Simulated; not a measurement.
The hassium ion Hs9+, 99 electrons, occupied as [Rn] 5f13.

Calculated with a radial shooting solver on a logarithmic mesh with Libxc functionals: scalar-relativistic Kohn-Sham, PBE, spin-polarised, spherical densities, finite nucleus; open shells are filled with parallel spins first (spin-orbit coupling, left out, can overturn this in heavy ions); Fermi nuclear charge, rms radius 5.97 fm (estimated from 0.836 A^(1/3) + 0.57 fm).

Energy parts (eV):
| part | energy |
|---|---|
| total | -1156632.28 |
| kinetic | 1485636.64 |
| electron-nucleus | -3028832.10 |
| Hartree | 403746.74 |
| exchange-correlation | -17183.56 |

Orbitals (lengths in bohr, moments of r in powers of bohr; r(max) is where P^2 peaks; r(90%) holds 90 % of the orbital's charge):
orbital  occ.  eigenvalue (eV)  <1/r>    r(max)  r(90%)       <r^4>
1s up       1        -174259.2  170.6  0.005804  0.0199   7.843e-08
1s down     1        -174259.2  170.6  0.005804  0.0199   7.843e-08
2s up       1        -34951.81  40.31   0.03683  0.0696   9.793e-06
2s down     1        -34951.80  40.31   0.03683  0.0696   9.793e-06
2p up       3        -26962.89  29.84   0.03347  0.0717  0.00001107
2p down     3        -26962.87  29.84   0.03347  0.0717  0.00001107
3s up       1        -9364.559  14.50    0.1060   0.169   0.0003466
3s down     1        -9364.326  14.50    0.1060   0.169   0.0003466
3p up       3        -7220.422  11.65    0.1133   0.185   0.0004872
3p down     3        -7220.163  11.65    0.1133   0.185   0.0004872
3d up       5        -5813.949  10.56   0.09360   0.175   0.0003890
3d down     5        -5813.740  10.56   0.09359   0.175   0.0003889
4s up       1        -2709.473  6.353    0.2348   0.350    0.006526
4s down     1        -2709.323  6.353    0.2348   0.350    0.006526
4p up       3        -2014.306  5.269    0.2597   0.392     0.01018
4p down     3        -2014.186  5.269    0.2597   0.392     0.01018
4d up       5        -1478.460  4.728    0.2623   0.413     0.01239
4d down     5        -1478.323  4.728    0.2623   0.413     0.01239
4f up       7        -965.8484  4.378    0.2219   0.408     0.01160
4f down     7        -965.6253  4.378    0.2219   0.408     0.01159
5s up       1        -770.9164  2.992    0.4705   0.685     0.09753
5s down     1        -770.2883  2.993    0.4704   0.685     0.09744
5p up       3        -541.9962  2.482    0.5343   0.791      0.1729
5p down     3        -541.2244  2.483    0.5341   0.791      0.1728
5d up       5        -350.0984  2.114    0.5892   0.913      0.3026
5d down     5        -349.2727  2.115    0.5891   0.913      0.3027
5f up       7        -172.7514  1.674    0.6638    1.17      0.7921
5f down     6        -171.9664  1.672    0.6638    1.17      0.7973
6s up       1        -231.0748  1.360    0.9424    1.40       1.682
6s down     1        -230.4945  1.358    0.9429    1.40       1.689
6p up       3        -168.3358  1.092     1.124    1.69       3.559
6p down     3        -167.9446  1.090     1.125    1.69       3.578

The highest occupied level is 6p down at -167.94 eV. Spin moment in Bohr magnetons: 1. For comparison, the ionisation energy in NIST's Atomic Spectra Database is 174 eV (theoretical). In exact Kohn-Sham theory the highest level is minus the ionisation energy, but local and semilocal functionals leave it too shallow, through self-interaction and a potential that decays too fast; potentials with the right tail come closer. The density falls to 0.001 e/bohr^3 at r = 2.52 bohr. The spin density at the nucleus is -8.02 e/bohr^3 (1s 0.01, 2s -2.18, 3s -15.08, 4s 13.95, 5s -36.27, 6s 31.55).

Cost: the calculation behind this took 0.42 s of wall time on one thread (processor not recorded).
